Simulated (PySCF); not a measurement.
Al(Cl)3(OH2) (AlCl₃H₂O), SMILES O.[Cl][Al]([Cl])[Cl] (of its parts, which are bonded in the computed structure), neutral, multiplicity 1. Geometry: B3LYP-D3(BJ)/def2-SVP. The structure was generated by enumeration; whether it is a known compound was not checked.

Level of theory: B3LYP-D3(BJ)/def2-SVP (PySCF).

Harmonic wavenumbers (cm⁻¹): 120, 120, 154, 168, 197, 237, 378, 458, 494, 538, 619, 703, 1583, 3714, 3804. Rotational constants (GHz): 1.594, 1.589, 1.078; symmetry number 1.

### Question
Work out the zero-point energy and the ideal-gas rigid-rotor harmonic-oscillator thermochemistry at 298.15 K and 1 atm.

### Answer
ZPE = ½ Σ hcν = ½ × 13287 cm⁻¹ = 18.99 kcal/mol. H − E(el) = 24.50 kcal/mol. Entropy in cal/(mol K): translation 40.95, rotation 29.15, vibration 19.06, total 89.17. G − E(el) = -2.09 kcal/mol. Cp = 26.38 cal/(mol K). Modes under 150 cm⁻¹ make the vibrational entropy uncertain.
